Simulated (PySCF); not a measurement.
Isomers of C5H5NO2Si.

All values: CAM-B3LYP/def2-SVPD (PySCF) at GFN2-xTB geometries, gas phase, one conformer each. Core orbitals are frozen in the response; Δα² is half the sum of the squared differences of the principal polarisabilities.

Question: Rank by HOMO–LUMO gap, highest first.
A. `[CH:1]#[C:2]/[CH:3]=[C:4](/[C:5]#[N:6])[O:7][SiH2:8][OH:9]` with C3–C4–O7–Si8 0°, C4–O7–Si8–O9 179°, O7–Si8–O9–H 180°
B. `[N:1]#[C:2]/[CH:3]=[CH:4]/[C:5](=[O:6])[SiH2:7][CH:8]=[O:9]` with C3–C4–C5–O6 -20°, C4–C5–Si7–C8 58°, C5–Si7–C8–O9 -59°
C. `[N:1]#[C:2][c:3]1[cH:4][cH:5][c:6]([O:7][SiH3:8])[o:9]1` with C5–C6–O7–Si8 -179°
D. `[N:1]#[C:2][SiH2:3][C:4]1=[CH:5][CH2:6][O:7][C:8]1=[O:9]` with C2–Si3–C4–C5 0°
E. `[CH:1]#[C:2][C@@H:3]([C:4]#[N:5])[C:6](=[O:7])[O:8][SiH3:9]` with C2–C3–C6–O7 112°, C3–C6–O8–Si9 -179°
F. `[N:1]#[C:2][C@H:3]1[CH2:4][C:5](=[O:6])[SiH2:7][C:8]1=[O:9]` with C2–C3–C4–C5 79°, C3–C4–C5–O6 -158°, C4–C5–Si7–C8 -4°, C5–Si7–C8–O9 164°

Answer: E (10.11 eV), D (9.13 eV), C (7.82 eV), A (7.43 eV), F (7.04 eV), B (6.67 eV).

Question: Rank by HOMO energy, highest first.
A. `[N:1]#[C:2][Si@H:3]1[CH:4]=[C:5]([O:6][CH:7]=[O:8])[CH2:9]1` with C4–C5–O6–C7 -3°, C5–O6–C7–O8 -1°
B. `[N:1]#[C:2]/[CH:3]=[CH:4]/[C:5](=[O:6])[SiH2:7][CH:8]=[O:9]` with C3–C4–C5–O6 -20°, C4–C5–Si7–C8 58°, C5–Si7–C8–O9 -59°
C. `[N:1]#[C:2][c:3]1[cH:4][cH:5][c:6]([O:7][SiH3:8])[o:9]1` with C5–C6–O7–Si8 -179°
D. `[CH:1]#[C:2][Si@H:3]([OH:4])[c:5]1[cH:6][cH:7][n:8][o:9]1` with C2–Si3–O4–H -75°, C2–Si3–C5–C6 -67°
E. `[CH:1]#[C:2]/[CH:3]=[C:4](/[C:5]#[N:6])[O:7][SiH2:8][OH:9]` with C3–C4–O7–Si8 0°, C4–O7–Si8–O9 179°, O7–Si8–O9–H 180°
F. `[CH:1]#[C:2][C@@H:3]([C:4]#[N:5])[C:6](=[O:7])[O:8][SiH3:9]` with C2–C3–C6–O7 112°, C3–C6–O8–Si9 -179°

Answer: C (-7.95 eV), E (-8.50 eV), B (-8.94 eV), D (-9.13 eV), A (-9.38 eV), F (-9.95 eV).

All values together:

```
                    SMILES  μ (D)  HOMO (eV)  LUMO (eV)  α (Å³)  Δα (Å³)
       N#C[SiH2]C1=CCOC1=O   2.55     -10.02      -0.89   13.09     5.85
    N#C/C=C\C(=O)[SiH2]C=O   4.65      -8.82      -1.98   14.46     8.29
     N#C[Si@H]1C=C(OC=O)C1   4.03      -9.38      -0.15   13.44     6.27
 N#C[C@H]1CC(=O)[SiH2]C1=O   3.27      -8.67      -1.63   12.98     1.93
    N#C/C=C/C(=O)[SiH2]C=O   4.81      -8.94      -2.26   14.88     9.59
       N#Cc1ccc(O[SiH3])o1   4.61      -7.95      -0.13   14.12     8.74
     C#C/C=C(\C#N)O[SiH2]O   3.25      -8.37      -1.06   14.50     9.99
      c1cc2c(cn1)O[SiH2]O2   3.20      -8.13       0.52   12.93     7.27
      c1cnc2c(c1)O[SiH2]O2   2.46      -7.84       0.41   13.03     7.89
     C#C/C=C(/C#N)O[SiH2]O   5.65      -8.50      -1.07   14.32     9.72
C#C[C@@H](C#N)C(=O)O[SiH3]   3.03      -9.95       0.15   12.99     1.96
       C#C[Si@H](O)c1ccno1   2.73      -9.13       0.10   13.31     4.66
```

Conformers: `[N:1]#[C:2][SiH2:3][C:4]1=[CH:5][CH2:6][O:7][C:8]1=[O:9]` with C2–Si3–C4–C5 0°; `[N:1]#[C:2]/[CH:3]=[CH:4]\[C:5](=[O:6])[SiH2:7][CH:8]=[O:9]` with C3–C4–C5–O6 -38°, C4–C5–Si7–C8 64°, C5–Si7–C8–O9 -60°; `[N:1]#[C:2][Si@H:3]1[CH:4]=[C:5]([O:6][CH:7]=[O:8])[CH2:9]1` with C4–C5–O6–C7 -3°, C5–O6–C7–O8 -1°; `[N:1]#[C:2][C@H:3]1[CH2:4][C:5](=[O:6])[SiH2:7][C:8]1=[O:9]` with C2–C3–C4–C5 79°, C3–C4–C5–O6 -158°, C4–C5–Si7–C8 -4°, C5–Si7–C8–O9 164°; `[N:1]#[C:2]/[CH:3]=[CH:4]/[C:5](=[O:6])[SiH2:7][CH:8]=[O:9]` with C3–C4–C5–O6 -20°, C4–C5–Si7–C8 58°, C5–Si7–C8–O9 -59°; `[N:1]#[C:2][c:3]1[cH:4][cH:5][c:6]([O:7][SiH3:8])[o:9]1` with C5–C6–O7–Si8 -179°; `[CH:1]#[C:2]/[CH:3]=[C:4](\[C:5]#[N:6])[O:7][SiH2:8][OH:9]` with C3–C4–O7–Si8 -177°, C4–O7–Si8–O9 -176°, O7–Si8–O9–H -40°; `[CH:1]#[C:2]/[CH:3]=[C:4](/[C:5]#[N:6])[O:7][SiH2:8][OH:9]` with C3–C4–O7–Si8 0°, C4–O7–Si8–O9 179°, O7–Si8–O9–H 180°; `[CH:1]#[C:2][C@@H:3]([C:4]#[N:5])[C:6](=[O:7])[O:8][SiH3:9]` with C2–C3–C6–O7 112°, C3–C6–O8–Si9 -179°; `[CH:1]#[C:2][Si@H:3]([OH:4])[c:5]1[cH:6][cH:7][n:8][o:9]1` with C2–Si3–O4–H -75°, C2–Si3–C5–C6 -67°.

Cost: 12 timed runs behind this (TDDFT CAM-B3LYP/def2-SVPD; inputs of 14 atoms) needed 35 s to 3.6 min of wall time each (median 52 s), on one thread of various Arm Neoverse and Intel Xeon processors. The hosts were shared, so the times are rough.
